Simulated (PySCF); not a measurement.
I4Ti, singlet, at a GFN2-xTB geometry (such geometries of metal compounds can be far from the true shape) (all electrons, no relativity). Base run: PBE0/STO-3G run with PySCF.

PySCF was given this input:
```python
from pyscf import gto, scf, dft

mol = gto.Mole()
mol.atom = '''
    Ti   -0.000000    0.000000   -0.000000
    I     2.095241   -0.595467   -1.496032
    I     0.787832    0.442030    2.483275
    I    -1.173643    2.168196   -0.950901
    I    -1.709430   -2.014759   -0.036342
'''
mol.basis = 'sto-3g'
mol.charge = 0
mol.spin = 0
mol.verbose = 4
mol.build()

mf = dft.RKS(mol)
mf.xc = 'pbe0'
mf.kernel()
mf.analyze()
```

Each row names what was changed in the base input (with any setting that the change needs).

```json
[
 {"change": "base", "ΔE vs base (kcal/mol)": "0.000", "<S^2>": "0.000", "SCF cycles": "8", "dipole (D)": "0.00", "outcome": "converged"},
 {"change": "reference = unrestricted", "ΔE vs base (kcal/mol)": "0.000", "<S^2>": "0.000", "SCF cycles": "9", "dipole (D)": "0.00", "outcome": "converged"},
 {"change": "charge = 0; multiplicity = 5", "ΔE vs base (kcal/mol)": "215.3", "<S^2>": "6.004", "SCF cycles": "34", "dipole (D)": "0.35", "outcome": "converged"},
 {"change": "charge = 1; multiplicity = 2", "ΔE vs base (kcal/mol)": "172.7", "<S^2>": "0.764", "SCF cycles": "29", "dipole (D)": "-", "outcome": "converged"},
 {"change": "charge = 1; multiplicity = 4", "ΔE vs base (kcal/mol)": "-", "<S^2>": "-", "SCF cycles": "50", "dipole (D)": "-", "outcome": "not converged"},
 {"change": "charge = 0; multiplicity = 5; reference = restricted open-shell", "ΔE vs base (kcal/mol)": "215.9", "<S^2>": "6.000", "SCF cycles": "41", "dipole (D)": "0.34", "outcome": "converged"},
 {"change": "charge = -1; multiplicity = 2", "ΔE vs base (kcal/mol)": "36.11", "<S^2>": "0.754", "SCF cycles": "18", "dipole (D)": "-", "outcome": "converged"},
 {"change": "charge = 0; multiplicity = 3", "ΔE vs base (kcal/mol)": "93.8", "<S^2>": "2.003", "SCF cycles": "35", "dipole (D)": "0.00", "outcome": "converged"},
 {"change": "charge = 1; multiplicity = 4; reference = restricted open-shell", "ΔE vs base (kcal/mol)": "-", "<S^2>": "-", "SCF cycles": "50", "dipole (D)": "-", "outcome": "not converged"},
 {"change": "charge = 2; multiplicity = 1", "ΔE vs base (kcal/mol)": "(withheld)", "<S^2>": "0.000", "SCF cycles": "22", "dipole (D)": "-", "outcome": "converged"}
]
```

Fill in the missing entries.


- charge = 2; multiplicity = 1, ΔE vs base (kcal/mol): 468.4

Open shells are given as the SCF converged; they aren't shown to be the lowest states, and a large step between rows can be another state.

All states are at the same geometry, so the differences are vertical. Another spin state of an ion may lie lower. Anions depend strongly on diffuse functions, and one that lies above the neutral species isn't bound at this level. A row whose <S^2> is well above S(S+1) is a mixture of spin states.
